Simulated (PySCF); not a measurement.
Isomers of C4H11FSSi2.

All values: PBE0/pcSseg-1 (PySCF) at GFN2-xTB geometries, gas phase, one conformer each.

Problem. Rank by LUMO energy, highest first.
A. `[F:1][Si@H:2]([S:3][CH2:4][SiH3:5])[CH:6]1[CH2:7][CH2:8]1` with F1–Si2–S3–C4 37°, Si2–S3–C4–Si5 82°, F1–Si2–C6–C7 -70°
B. `[CH3:1][S:2]/[C:3](=[CH:4]\[CH2:5][SiH3:6])[SiH2:7][F:8]` with C1–S2–C3–C4 -154°, C3–C4–C5–Si6 -96°, S2–C3–Si7–F8 171°
C. `[CH2:1]=[CH:2][Si@@H:3]([CH2:4][S:5][CH3:6])[SiH2:7][F:8]` with C1–C2–Si3–C4 160°, C2–Si3–C4–S5 -32°, Si3–C4–S5–C6 -59°, C2–Si3–Si7–F8 116°
D. `[F:1][C@@H:2]1[CH2:3][C@@H:4]([SiH3:5])[Si@H:6]([SH:7])[CH2:8]1` with C4–Si6–S7–H -60°, F1–C2–C3–C4 -67°, C2–C3–C4–Si5 -164°, C3–C4–Si6–S7 130°, C4–Si6–C8–C2 14°

Solution. D (0.44 eV), A (-0.15 eV), B (-0.43 eV), C (-1.01 eV).

Problem. Rank by the highest IAO charge on any atom, highest value first.
A. `[CH3:1][S:2]/[C:3](=[CH:4]\[CH2:5][SiH3:6])[SiH2:7][F:8]` with C1–S2–C3–C4 -154°, C3–C4–C5–Si6 -96°, S2–C3–Si7–F8 171°
B. `[F:1][Si@H:2]([S:3][CH2:4][SiH3:5])[CH:6]1[CH2:7][CH2:8]1` with F1–Si2–S3–C4 37°, Si2–S3–C4–Si5 82°, F1–Si2–C6–C7 -70°
C. `[CH2:1]=[CH:2][Si@@H:3]([CH2:4][S:5][CH3:6])[SiH2:7][F:8]` with C1–C2–Si3–C4 160°, C2–Si3–C4–S5 -32°, Si3–C4–S5–C6 -59°, C2–Si3–Si7–F8 116°

Solution. B (+1.119 e), A (+1.086 e), C (+0.813 e).

All values together:

```tsv
SMILES	μ (D)	HOMO (eV)	LUMO (eV)	lowest IAO charge (e)	highest IAO charge (e)	lowest Hirshfeld charge (e)	highest Hirshfeld charge (e)
F[C@@H]1C[C@@H]([SiH3])[Si@H](S)C1	2.53	-7.22	0.44	-0.662 (C)	+0.815 (Si)	-0.203 (C)	+0.337 (Si)
CS/C(=C\C[SiH3])[SiH2]F	1.81	-6.24	-0.43	-0.540 (C/F)	+1.086 (Si)	-0.200 (F)	+0.408 (Si)
F[Si@H](SC[SiH3])C1CC1	0.96	-6.88	-0.15	-0.616 (C)	+1.119 (Si)	-0.203 (F)	+0.399 (Si)
C=C[Si@@H](CSC)[SiH2]F	0.97	-6.31	-1.01	-0.616 (C)	+0.813 (Si)	-0.218 (F)	+0.338 (Si)
```

Conformers: `[F:1][C@@H:2]1[CH2:3][C@@H:4]([SiH3:5])[Si@H:6]([SH:7])[CH2:8]1` with C4–Si6–S7–H -60°, F1–C2–C3–C4 -67°, C2–C3–C4–Si5 -164°, C3–C4–Si6–S7 130°, C4–Si6–C8–C2 14°; `[CH3:1][S:2]/[C:3](=[CH:4]\[CH2:5][SiH3:6])[SiH2:7][F:8]` with C1–S2–C3–C4 -154°, C3–C4–C5–Si6 -96°, S2–C3–Si7–F8 171°; `[F:1][Si@H:2]([S:3][CH2:4][SiH3:5])[CH:6]1[CH2:7][CH2:8]1` with F1–Si2–S3–C4 37°, Si2–S3–C4–Si5 82°, F1–Si2–C6–C7 -70°; `[CH2:1]=[CH:2][Si@@H:3]([CH2:4][S:5][CH3:6])[SiH2:7][F:8]` with C1–C2–Si3–C4 160°, C2–Si3–C4–S5 -32°, Si3–C4–S5–C6 -59°, C2–Si3–Si7–F8 116°.

Time and hardware: 4 timed runs behind this (PBE0/pcSseg-1 NMR shielding; inputs of 19 atoms) took 47 s to 1.7 min of wall time each, on one thread of various Arm Neoverse and Intel Xeon processors. The hosts were shared, so the times are rough.
